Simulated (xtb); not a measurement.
Cl₂Sb, doublet, at a GFN2-xTB geometry (the spin is typed, not shown lowest), atoms displaced at random by about 0.06 Å a coordinate; xtb 6.7.1 with GFN2-xTB.

This input is right and runs as meant.

xtb was given this input:
```
$ xtb mol.xyz --gfn 2 --chrg 0 --uhf 1 --ohess --json

# file mol.xyz
3

Sb     0.28295397    -0.11894698     0.49579888
Cl     0.62759107     0.43558436    -1.79363912
Cl    -1.87872568    -0.28759411     0.27790724
```

It converges to -11.40505 Eh.

Edit:
```diff
-$ xtb mol.xyz --gfn 2 --chrg 0 --uhf 1 --ohess --json
+$ xtb mol.xyz --gfn 2 --chrg 0 --uhf 1 --ohess --alpb benzee --json
```

Predict the outcome of the edited job.

The solvent name is misspelt. The program stops before any SCF cycle: `-1- solv_model_loadInternalParam: solvent: 'benzee' is not parametrized`.

Edit:
```diff
-$ xtb mol.xyz --gfn 2 --chrg 0 --uhf 1 --ohess --json
+$ xtb mol.xyz --gfn 2 --chrg 0 --uhf 1 --ohess --solvent --json
```

Predict the outcome of the edited job.

An option is misspelt. The program ignores the option; the run is otherwise unchanged.

Edit:
```diff
-$ xtb mol.xyz --gfn 2 --chrg 0 --uhf 1 --ohess --json
+$ xtb mol.xyz --gfn 3 --chrg 0 --uhf 1 --ohess --json
```

What does the program do after this edit?

--gfn 3 names no method. The program accepts it and gives the same energy as the correct input, -11.40505 Eh, so here the slip does no harm.
